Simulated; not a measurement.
Reaction (formal loss of a carbene): `[CH3][Al]([F])[N]=C=O` → `O=C=[N][AlH][F]` + `[CH2]` (triplet)

Program: an electronic-structure code. Geometries: PBE0-D4/def2-TZVP. ΔE: electronic, gas phase. CCSD(T)/CBS adds triple-zeta CCSD(T) − MP2 to the extrapolated MP2 energy (def2 sets, frozen cores). This one scheme is used for every species. Functionals use def2-TZVPP. Triplets are unrestricted, without spin–orbit coupling. Each species was taken in one conformer, which may not be the lowest.

| level | ΔE (kJ/mol) |
| --- | --- |
| BLYP | 467.7 |
| HF/def2-QZVPP | 332.4 |

Q: What does CCSD(T)/CBS give? (Estimate.)

A: the program gave: +485.7 kJ/mol. The listed levels differ from it by -18.0, -153.3 kJ/mol.

Largest T1 diagnostic among the species: 0.016.

From r2SCAN to r2SCAN0 (25 % exact exchange), in def2-TZVPP and without D4, ΔE moves by −5.2 kJ/mol. The D4 term adds +7.8 kJ/mol with B3LYP and +4.3 kJ/mol with PBE0; it sums over pairs of atoms, weighted by their polarisabilities, and B3LYP, whose exchange is more repulsive, gets the larger term. At CCSD(T), def2-SVP lies −27.5 kJ/mol from the extrapolated value and def2-TZVPP −12.5 kJ/mol.

B3LYP here is the variant with VWN-RPA as its local correlation; programs differ in this.

CCSD(T)/CBS has its own doubt, a few kJ/mol and more with outer-core shells, so smaller differences from it don't rank the levels.

Wall-clock times of runs on species here (3 to 9 atoms): PBE0-D4/def2-TZVPP single point (3 runs), 0.5 to 2.9 s each; PBE0-D4/def2-TZVP vibrational analysis (3 runs), 1.9 to 80 s each. They ran on 2 to 4 threads of AMD EPYC 7R13 or Intel Xeon Platinum 8581C. The hosts were shared with other jobs. The program was a development build.
